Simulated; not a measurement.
`C[SiH](Cl)C#CO` + `C#C[Si](F)(F)Cl` → `C[SiH](Cl)C#C[Si](F)(F)Cl` + `C#CO`  (formal exchange of groups at the Si–C bond)

Program: an electronic-structure code. Geometries: PBE0-D4/def2-TZVP. ΔE: electronic, gas phase. CCSD(T)/CBS is the MP2 limit (def2-TZVPP, def2-QZVPP) plus CCSD(T) − MP2 in def2-TZVPP, frozen cores. This one scheme is used for every species. DFT in def2-TZVPP. B3LYP here is the variant with VWN-RPA as its local correlation; programs differ in this. Each species was taken in one conformer, which may not be the lowest.

```tsv
level	ΔE (kcal/mol)
PBE-D4	3.1
B3LYP-D4	2.8
ωB97X-V	3.2
CCSD/def2-TZVPP	3.1
```

Task: What does CCSD(T)/CBS give? (Best estimate.)

Result: the program gave: +3.1 kcal/mol. The listed levels differ from it by 0.0, -0.3, 0.1, 0.0 kcal/mol.

Largest T1 diagnostic among the species: 0.013.

CCSD(T)/CBS has its own doubt, a few kJ/mol and more with outer-core shells, so smaller differences from it don't rank the levels.

Wall times of runs on species here: PBE0-D4/def2-TZVP vibrational analysis (3 runs), 10 s to 2.6 min each. They ran on 3 to 4 threads of Arm Neoverse V2 (where recorded), plus one NVIDIA H100 GPU for one of the runs. Some shared hosts and GPUs; development build.
